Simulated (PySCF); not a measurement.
PySCF input (TPSS/def2-TZVPD):

```python
from pyscf import gto, scf, dft

mol = gto.M(
    atom='''
    Si    0.02140107    1.02022011    0.84664514
    H    -0.40794717    1.93007904   -0.32552620
    Si    0.00549076   -0.85528764   -0.60906971
    H     0.94334175   -0.85267924   -1.79613590
    H    -1.29793525   -1.23844494   -1.27462855
    H     0.38605502   -2.14800945    0.07023460
    ''',
    basis='def2-tzvpd',
    charge=-1,
    spin=1,
    verbose=4,
)

mf = dft.UKS(mol, xc='tpss').density_fit(auxbasis='def2-universal-jkfit')
mf.grids.level = 3
mf.conv_tol = 1e-9
mf.max_cycle = 100
mf.max_memory = 1500
mf.kernel()
if not mf.converged:
    mf = mf.newton()
    mf.kernel(mf.make_rdm1())
for _ in range(2):
    mo, _, stable, _ = mf.stability(return_status=True)
    if stable:
        break
    mf.kernel(mf.make_rdm1(mo, mf.mo_occ))
mf.analyze()
```

End of the output:

```
Extra cycle  E= -581.437457885026  delta_E= -6.82e-12  |g|= 3.51e-06  |ddm|= 1.5e-05
converged SCF energy = -581.437457885026  <S^2> = 0.75819131  2S+1 = 2.0081746
uhf_internal: lowest eigs of H = [0.20389414 0.21536797 0.2180244 ]
<class 'pyscf.df.df_jk.DFUKS'> wavefunction is stable in the internal stability analysis
**** SCF Summaries ****
Total Energy =                        -581.437457885026333
Nuclear Repulsion Energy =              73.574253085230254
One-electron Energy =                 -957.937049952696498
Two-electron Energy =                  302.925338982439939
Two-electron Coulomb Energy =          346.422218095599362
DFT Exchange-Correlation Energy =      -43.496879113159395
HOMO-LUMO gap [eV] =                     1.447716191776534
**** MO energy ****
                             alpha | beta                alpha | beta
MO #1   energy= -65.4778102089492  | -65.4779157098463  occ= 1 | 1
MO #2   energy= -65.451375460297   | -65.4489662005427  occ= 1 | 1
MO #3   energy= -4.91419458963241  | -4.91424869882409  occ= 1 | 1
MO #4   energy= -4.88510850937803  | -4.88275813336022  occ= 1 | 1
MO #5   energy= -3.28871656219856  | -3.28879023060413  occ= 1 | 1
MO #6   energy= -3.28869001180611  | -3.2886892716452   occ= 1 | 1
MO #7   energy= -3.28639927164607  | -3.28654167361314  occ= 1 | 1
MO #8   energy= -3.26282744504266  | -3.25752427659283  occ= 1 | 1
MO #9   energy= -3.25893597480167  | -3.25558556613011  occ= 1 | 1
MO #10  energy= -3.25663589913179  | -3.25533088807237  occ= 1 | 1
MO #11  energy= -0.315816596119054 | -0.311820110712601 occ= 1 | 1
MO #12  energy= -0.229962986233508 | -0.21396237312578  occ= 1 | 1
MO #13  energy= -0.135037328879468 | -0.133700466884854 occ= 1 | 1
MO #14  energy= -0.134212277967583 | -0.130414849545713 occ= 1 | 1
MO #15  energy= -0.0695891094745136 | -0.0643180810677393 occ= 1 | 1
MO #16  energy= -0.0126265546940498 | -0.00300908948799616 occ= 1 | 1
MO #17  energy= 0.0309670136791613 | 0.084169602871512  occ= 1 | 0
MO #18  energy= 0.131371739752023  | 0.13383476959833   occ= 0 | 0
MO #19  energy= 0.144590167471401  | 0.148511485495479  occ= 0 | 0
MO #20  energy= 0.174751107916799  | 0.17674661881694   occ= 0 | 0
MO #21  energy= 0.175068784108147  | 0.182545323915482  occ= 0 | 0
MO #22  energy= 0.18143533027678   | 0.185180039212625  occ= 0 | 0
MO #23  energy= 0.199700362861258  | 0.200849301816116  occ= 0 | 0
MO #24  energy= 0.204551375251057  | 0.206940476394588  occ= 0 | 0
MO #25  energy= 0.205258810110086  | 0.207122439414554  occ= 0 | 0
MO #26  energy= 0.217771951878273  | 0.225144515217582  occ= 0 | 0
MO #27  energy= 0.219362193248518  | 0.229742394806376  occ= 0 | 0
MO #28  energy= 0.229725847912012  | 0.235826952504261  occ= 0 | 0
MO #29  energy= 0.246049211987995  | 0.248741979066478  occ= 0 | 0
MO #30  energy= 0.24985173602602   | 0.259205644013103  occ= 0 | 0
MO #31  energy= 0.256458669370644  | 0.262301426545452  occ= 0 | 0
MO #32  energy= 0.260481645526131  | 0.275058586854264  occ= 0 | 0
MO #33  energy= 0.300842134865359  | 0.30220589365778   occ= 0 | 0
MO #34  energy= 0.304175619912089  | 0.312045993024234  occ= 0 | 0
MO #35  energy= 0.314300850962705  | 0.316802828728199  occ= 0 | 0
MO #36  energy= 0.319357268437468  | 0.325355179617113  occ= 0 | 0
MO #37  energy= 0.362534428882066  | 0.367332995284435  occ= 0 | 0
MO #38  energy= 0.366210755734188  | 0.369803695938297  occ= 0 | 0
MO #39  energy= 0.366635570913706  | 0.370397455175245  occ= 0 | 0
MO #40  energy= 0.378625903335371  | 0.38309433406398   occ= 0 | 0
MO #41  energy= 0.38248936560999   | 0.387031842964735  occ= 0 | 0
MO #42  energy= 0.40130050074433   | 0.403564207295645  occ= 0 | 0
MO #43  energy= 0.405900571323231  | 0.41358184791131   occ= 0 | 0
MO #44  energy= 0.418519162064138  | 0.426283905509496  occ= 0 | 0
MO #45  energy= 0.442604784230002  | 0.44814576816991   occ= 0 | 0
MO #46  energy= 0.452774389131616  | 0.459226467960134  occ= 0 | 0
MO #47  energy= 0.456846826679608  | 0.470960267189168  occ= 0 | 0
MO #48  energy= 0.484924630740572  | 0.498958978695848  occ= 0 | 0
MO #49  energy= 0.498564514844447  | 0.507250097279091  occ= 0 | 0
MO #50  energy= 0.501697585752393  | 0.520652014835592  occ= 0 | 0
MO #51  energy= 0.517664118429996  | 0.530817924636657  occ= 0 | 0
MO #52  energy= 0.525888971233162  | 0.538368080982929  occ= 0 | 0
MO #53  energy= 0.53624930250572   | 0.541734210351544  occ= 0 | 0
MO #54  energy= 0.556779297854544  | 0.559140028645952  occ= 0 | 0
MO #55  energy= 0.561627392068343  | 0.565706598758432  occ= 0 | 0
MO #56  energy= 0.564167258046641  | 0.566269622139666  occ= 0 | 0
MO #57  energy= 0.598510006909725  | 0.605687946944244  occ= 0 | 0
MO #58  energy= 0.604203941037112  | 0.611350051208821  occ= 0 | 0
MO #59  energy= 0.611258238438668  | 0.618144355408137  occ= 0 | 0
MO #60  energy= 0.643947879100009  | 0.651272872170831  occ= 0 | 0
MO #61  energy= 0.646655915900839  | 0.658328369222251  occ= 0 | 0
MO #62  energy= 0.667073000788527  | 0.670568594363401  occ= 0 | 0
MO #63  energy= 0.71282524922478   | 0.722388587602497  occ= 0 | 0
MO #64  energy= 0.760810076343741  | 0.770860032887787  occ= 0 | 0
MO #65  energy= 0.813840574333593  | 0.820390909520892  occ= 0 | 0
MO #66  energy= 0.840594510771862  | 0.850328732692957  occ= 0 | 0
MO #67  energy= 0.85052866361381   | 0.857589939093698  occ= 0 | 0
MO #68  energy= 0.87610764014569   | 0.880227520436565  occ= 0 | 0
MO #69  energy= 1.11284095363308   | 1.13204438961533   occ= 0 | 0
MO #70  energy= 1.12940106298843   | 1.13876553009237   occ= 0 | 0
MO #71  energy= 1.13307248435918   | 1.14630707366059   occ= 0 | 0
MO #72  energy= 1.16341947741974   | 1.169036808212     occ= 0 | 0
MO #73  energy= 1.19154937449859   | 1.21055651277508   occ= 0 | 0
MO #74  energy= 1.20415024061041   | 1.22244957657621   occ= 0 | 0
MO #75  energy= 1.21228389176462   | 1.23908865378134   occ= 0 | 0
MO #76  energy= 1.24434438058703   | 1.25673264332111   occ= 0 | 0
MO #77  energy= 1.24580036953452   | 1.25895406503624   occ= 0 | 0
MO #78  energy= 1.27034649847728   | 1.28781449496057   occ= 0 | 0
MO #79  energy= 1.27602776349112   | 1.29504858266131   occ= 0 | 0
MO #80  energy= 1.29496437013196   | 1.3052871912877    occ= 0 | 0
MO #81  energy= 1.32029363760529   | 1.32911538254097   occ= 0 | 0
MO #82  energy= 1.32560448463976   | 1.33064573115893   occ= 0 | 0
MO #83  energy= 1.32998479830644   | 1.33632060523997   occ= 0 | 0
MO #84  energy= 1.33477592651827   | 1.35544886243977   occ= 0 | 0
MO #85  energy= 1.37330623536904   | 1.38397448265851   occ= 0 | 0
MO #86  energy= 1.398172747155     | 1.41300339584489   occ= 0 | 0
MO #87  energy= 1.4139354084848    | 1.42766145664029   occ= 0 | 0
MO #88  energy= 1.41695939443626   | 1.4295813406239    occ= 0 | 0
MO #89  energy= 1.48120663512012   | 1.49861732106276   occ= 0 | 0
MO #90  energy= 1.49846948151537   | 1.51761093521761   occ= 0 | 0
MO #91  energy= 1.55803651819689   | 1.56642348772674   occ= 0 | 0
MO #92  energy= 1.66339295137911   | 1.67636824326255   occ= 0 | 0
MO #93  energy= 1.69119347825463   | 1.69486363994279   occ= 0 | 0
MO #94  energy= 1.69177939976004   | 1.69637444189449   occ= 0 | 0
MO #95  energy= 1.77209624412146   | 1.79015878975567   occ= 0 | 0
MO #96  energy= 1.77753695690453   | 1.79245753550143   occ= 0 | 0
MO #97  energy= 1.85759922611772   | 1.87428132470359   occ= 0 | 0
MO #98  energy= 2.06655234144519   | 2.07355307999566   occ= 0 | 0
MO #99  energy= 2.08294744006417   | 2.09136719361833   occ= 0 | 0
MO #100 energy= 2.10680222294481   | 2.11429229223847   occ= 0 | 0
MO #101 energy= 2.10691431305814   | 2.11542371386105   occ= 0 | 0
MO #102 energy= 2.12971793934709   | 2.13533073270552   occ= 0 | 0
MO #103 energy= 2.16718623061961   | 2.17243963269738   occ= 0 | 0
MO #104 energy= 2.18699570821952   | 2.19523338060628   occ= 0 | 0
[...]
```
